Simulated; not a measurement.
Results at the PBE0-D4/def2-TZVP geometry: HOMO–LUMO gap (PBE0/def2-TZVPP) 6.90 eV; size of the dipole moment (ωB97M-V/def2-TZVPP) 2.29 D; size of the dipole moment (B3LYP/def2-TZVPP) 2.29 D.

Each molecule was computed in one conformer, which needn't be the lowest.

Question: Which molecule gave them?
A. `C[O][Ga]([Cl])[Cl]`
B. `C=[CH][Ga]([F])[F]`
C. `[NH2][Ga]([NH2])[O][SiH3]`
D. `[CH3][Ga]([F])[SiH3]`

Answer: C. The others give `[CH3][Ga]([F])[SiH3]`: 6.16, 2.46, 2.48; `C[O][Ga]([Cl])[Cl]`: 7.03, 1.52, 1.56; `C=[CH][Ga]([F])[F]`: 7.22, 3.64, 3.72.

B3LYP here is the variant with VWN-RPA as its local correlation; programs differ in this.

Wall times of runs on species here: PBE0-D4/def2-TZVP vibrational analysis (4 runs), 58 s to 3.5 min each. They ran on 4 threads of various Arm Neoverse and Intel Xeon processors (where recorded). Some shared hosts; development build.
